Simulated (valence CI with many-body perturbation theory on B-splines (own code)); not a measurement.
## E1 transitions of Sg23+

Computed by valence CI with perturbative core correlation (CI+MBPT): five valence electrons over a frozen Dirac-Fock core [Xe] 4f14 5d10, a basis of 7 s, 7 p, 7 d, 7 f, 4 g, 2 h functions for each j, with the one-electron correlation potential Σ1 (screened to all orders), the two-electron term Σ2, the three-electron term Σ3, Breit, model QED; selected single and double excitations, second order for the rest, scaled by the run's own slope (own B-spline code, finite nucleus).

No measured spectrum was set against this ion. As an estimate, terms of the open shell hold to a few per cent of their energy, and close levels can change places; configurations with another count of f electrons can be misplaced by thousands of cm⁻¹. Among the levels kept, up to 1000 cm⁻¹ of a level comes from second order outside the variational space, and about a tenth of that is noise between levels of different J, which matters for small intervals. The start configuration was taken from a lighter ion of the sequence.

Lines 51 to 100 of 524 in falling wavelength, among levels below 261080 cm⁻¹, chosen from the strongest by gf and those to the six lowest levels. Wavelengths and rates use the calculated energies, so an error of 2000 cm⁻¹ moves a line at 122.8 nm by 2.5 % and its rate by three times that or more. Electric multipoles are in the length gauge, E1 and E2 with the static RPA response of the core. Weak lines are less certain than strong ones. Lines between different terms over intervals too small for the method are left out, as are lines whose strength nearly cancels. Where a level lies close to another of its J and parity, the split of strength between their lines is uncertain. The highest levels of a list are the least certain.

Levels are named by their leading jj configuration (3d3/2^4 stands for four electrons in 3d with j = 3/2), which in mixed levels can hold well under half, so a name can repeat and another be missing. Letters in brackets count levels of one name in rising energy.

| λ vac (nm) | Upper | Lower | A (s⁻¹) | S (a.u.) with core polarisation | S without |
| --- | --- | --- | --- | --- | --- |
| 122.8 | (5f5/2^2 5f7/2^2 6s) J=13/2 [a] | (5f5/2 5f7/2^2 6s^2) J=13/2 [a] | 3.08e+04 | 3.94e-04 | 5.77e-04 |
| 122.4 | (5f5/2 5f7/2^3 6s) J=11/2 [a] | (5f7/2^3 6s^2) J=9/2 | 1.01e+05 | 1.10e-03 | 1.62e-03 |
| 122.1 | (5f5/2 5f7/2^3 6s) J=5/2 [a] | (5f5/2 5f7/2^2 6s^2) J=7/2 [c] | 6.81e+04 | 3.67e-04 | 5.38e-04 |
| 121.8 | (5f5/2^2 5f7/2^2 6s) J=13/2 [h] | (5f7/2^3 6s^2) J=11/2 | 5.77e+04 | 7.20e-04 | 1.05e-03 |
| 121.7 | (5f5/2^2 5f7/2^2 6s) J=17/2 [d] | (5f7/2^3 6s^2) J=15/2 | 2.46e+04 | 3.95e-04 | 5.76e-04 |
| 121.3 | (5f5/2^2 5f7/2^2 6s) J=9/2 [c] | (5f5/2^2 5f7/2 6s^2) J=7/2 [c] | 4.88e+04 | 4.30e-04 | 6.17e-04 |
| 120.8 | (5f5/2^3 5f7/2 6s) J=7/2 [b] | (5f5/2^2 5f7/2 6s^2) J=5/2 [a] | 6.64e+04 | 4.62e-04 | 6.77e-04 |
| 119.7 | (5f5/2^4 5f7/2) J=15/2 | (5f5/2^2 5f7/2^2 6s) J=17/2 [a] | 4.83e+04 | 6.54e-04 | 9.47e-04 |
| 119.3 | (5f5/2^3 5f7/2 6s) J=15/2 [b] | (5f5/2^2 5f7/2 6s^2) J=15/2 | 1.00e+05 | 1.34e-03 | 1.96e-03 |
| 118.4 | (5f5/2^2 5f7/2^2 6s) J=15/2 [a] | (5f5/2 5f7/2^2 6s^2) J=13/2 [a] | 2.91e+04 | 3.81e-04 | 5.60e-04 |
| 118.2 | (5f5/2^4 5f7/2) J=5/2 | (5f5/2^3 5f7/2 6s) J=3/2 [c] | 1.07e+05 | 5.23e-04 | 7.61e-04 |
| 117.9 | (5f5/2^3 5f7/2 6s) J=9/2 [d] | (5f5/2^2 5f7/2 6s^2) J=11/2 [b] | 2.18e+05 | 1.77e-03 | 2.60e-03 |
| 117.1 | (5f5/2^4 6s) J=3/2 | (5f5/2^3 6s^2) J=3/2 | 2.05e+05 | 6.50e-04 | 9.55e-04 |
| 115.5 | (5f5/2^2 5f7/2^2 6s) J=11/2 [c] | (5f5/2 5f7/2^2 6s^2) J=9/2 [a] | 6.09e+04 | 5.56e-04 | 8.21e-04 |
| 115.0 | (5f5/2^2 5f7/2^2 6s) J=11/2 [k] | (5f7/2^3 6s^2) J=9/2 | 4.97e+04 | 4.47e-04 | 6.51e-04 |
| 114.6 | (5f5/2^3 5f7/2 6s) J=11/2 [b] | (5f5/2^2 5f7/2 6s^2) J=13/2 | 1.38e+04 | 1.23e-04 | 1.81e-04 |
| 114.5 | (5f5/2^2 5f7/2^2 6s) J=7/2 [c] | (5f5/2^2 5f7/2 6s^2) J=7/2 [c] | 6.68e+04 | 3.96e-04 | 5.84e-04 |
| 114.4 | (5f5/2^4 5f7/2) J=15/2 | (5f5/2^2 5f7/2^2 6s) J=15/2 [a] | 6.80e+04 | 8.05e-04 | 1.16e-03 |
| 114.1 | (5f5/2^4 5f7/2) J=7/2 | (5f5/2^3 5f7/2 6s) J=7/2 [c] | 6.72e+04 | 3.94e-04 | 5.70e-04 |
| 112.0 | (5f5/2^2 5f7/2^2 6s) J=11/2 [f] | (5f5/2 5f7/2^2 6s^2) J=13/2 [b] | 7.22e+04 | 6.00e-04 | 8.85e-04 |
| 112.0 | (5f5/2^4 6s) J=5/2 | (5f5/2^3 6s^2) J=3/2 | 3.87e+05 | 1.61e-03 | 2.35e-03 |
| 111.8 | (5f5/2^2 5f7/2^2 6s) J=7/2 [d] | (5f5/2 5f7/2^2 6s^2) J=9/2 [b] | 1.19e+05 | 6.58e-04 | 9.54e-04 |
| 111.4 | (5f5/2 5f7/2^3 6s) J=9/2 [a] | (5f5/2 5f7/2^2 6s^2) J=7/2 [b] | 7.10e+04 | 4.85e-04 | 7.12e-04 |
| 110.6 | (5f5/2^3 5f7/2 6s) J=9/2 [b] | (5f5/2^2 5f7/2 6s^2) J=9/2 [a] | 2.30e+04 | 1.53e-04 | 2.24e-04 |
| 110.2 | (5f5/2^2 5f7/2^2 6s) J=9/2 [d] | (5f5/2^2 5f7/2 6s^2) J=7/2 [c] | 6.97e+04 | 4.60e-04 | 6.63e-04 |
| 109.8 | (5f5/2^3 5f7/2 6s) J=7/2 [d] | (5f5/2^2 5f7/2 6s^2) J=9/2 [b] | 4.70e+05 | 2.46e-03 | 3.59e-03 |
| 109.8 | (5f5/2^3 5f7/2 6s) J=9/2 [c] | (5f5/2^2 5f7/2 6s^2) J=7/2 [b] | 1.80e+05 | 1.18e-03 | 1.72e-03 |
| 109.7 | (5f5/2^3 5f7/2 6s) J=9/2 [e] | (5f5/2^2 5f7/2 6s^2) J=9/2 [b] | 2.91e+05 | 1.90e-03 | 2.76e-03 |
| 109.3 | (5f5/2^4 5f7/2) J=3/2 | (5f5/2^3 5f7/2 6s) J=5/2 [c] | 1.43e+05 | 3.70e-04 | 5.36e-04 |
| 109.3 | (5f5/2^2 5f7/2^2 6s) J=11/2 [j] | (5f5/2 5f7/2^2 6s^2) J=9/2 [c] | 1.22e+05 | 9.40e-04 | 1.37e-03 |
| 109.0 | (5f5/2^4 5f7/2) J=9/2 | (5f5/2^3 5f7/2 6s) J=9/2 [d] | 7.02e+04 | 4.49e-04 | 6.56e-04 |
| 109.0 | (5f5/2^2 5f7/2^2 6s) J=19/2 [b] | (5f5/2 5f7/2^2 6s^2) J=17/2 | 4.93e+04 | 6.31e-04 | 9.07e-04 |
| 108.5 | (5f5/2^2 5f7/2^2 6s) J=5/2 [k] | (5f5/2 5f7/2^2 6s^2) J=7/2 [c] | 3.18e+05 | 1.20e-03 | 1.75e-03 |
| 108.4 | (5f5/2^3 5f7/2 6s) J=11/2 [d] | (5f5/2 5f7/2^2 6s^2) J=9/2 [a] | 4.90e+04 | 3.70e-04 | 5.38e-04 |
| 108.3 | (5f5/2 5f7/2^3 6s) J=9/2 [c] | (5f7/2^3 6s^2) J=9/2 | 9.65e+04 | 6.06e-04 | 8.83e-04 |
| 108.3 | (5f5/2 5f7/2^3 6s) J=3/2 [c] | (5f7/2^3 6s^2) J=5/2 | 1.51e+05 | 3.78e-04 | 5.57e-04 |
| 108.0 | (5f5/2^2 5f7/2^2 6s) J=11/2 [b] | (5f5/2^2 5f7/2 6s^2) J=9/2 [b] | 9.03e+04 | 6.73e-04 | 9.86e-04 |
| 107.9 | (5f5/2 5f7/2^3 6s) J=7/2 [b] | (5f5/2 5f7/2^2 6s^2) J=7/2 [b] | 1.06e+05 | 5.27e-04 | 7.60e-04 |
| 107.8 | (5f5/2^2 5f7/2^2 6s) J=13/2 [c] | (5f5/2 5f7/2^2 6s^2) J=11/2 [a] | 1.10e+05 | 9.54e-04 | 1.39e-03 |
| 107.7 | (5f5/2^4 5f7/2) J=5/2 | (5f5/2^3 5f7/2 6s) J=7/2 [c] | 1.19e+05 | 4.42e-04 | 6.35e-04 |
| 107.6 | (5f5/2 5f7/2^3 6s) J=5/2 [d] | (5f7/2^3 6s^2) J=5/2 | 2.29e+05 | 8.45e-04 | 1.23e-03 |
| 107.3 | (5f5/2 5f7/2^3 6s) J=17/2 [a] | (5f5/2 5f7/2^2 6s^2) J=17/2 | 6.75e+04 | 7.42e-04 | 1.09e-03 |
| 107.3 | (5f5/2^3 5f7/2 6s) J=11/2 [b] | (5f5/2^2 5f7/2 6s^2) J=9/2 [a] | 2.71e+04 | 1.98e-04 | 2.89e-04 |
| 107.1 | (5f5/2 5f7/2^3 6s) J=15/2 [a] | (5f5/2 5f7/2^2 6s^2) J=13/2 [b] | 4.02e+04 | 3.89e-04 | 5.80e-04 |
| 107.0 | (5f5/2^3 5f7/2 6s) J=7/2 [c] | (5f5/2^2 5f7/2 6s^2) J=5/2 [a] | 1.48e+05 | 7.19e-04 | 1.05e-03 |
| 105.8 | (5f5/2^4 5f7/2) J=9/2 | (5f5/2^3 5f7/2 6s) J=9/2 [c] | 5.65e+04 | 3.30e-04 | 4.75e-04 |
| 105.8 | (5f5/2^2 5f7/2^2 6s) J=9/2 [e] | (5f5/2^2 5f7/2 6s^2) J=7/2 [c] | 6.88e+04 | 4.02e-04 | 5.85e-04 |
| 105.7 | (5f5/2 5f7/2^3 6s) J=7/2 [c] | (5f5/2 5f7/2^2 6s^2) J=7/2 [b] | 9.64e+04 | 4.49e-04 | 6.48e-04 |
| 105.2 | (5f5/2 5f7/2^3 6s) J=13/2 [c] | (5f7/2^3 6s^2) J=11/2 | 3.94e+04 | 3.17e-04 | 4.63e-04 |
| 104.2 | (5f5/2^4 6s) J=9/2 | (5f5/2^3 6s^2) J=9/2 | 1.83e+04 | 1.02e-04 | 1.50e-04 |

The calculation behind this needed 32 min of wall time on one thread of Intel Xeon at 2.3 GHz. The host was shared, so the time is rough.
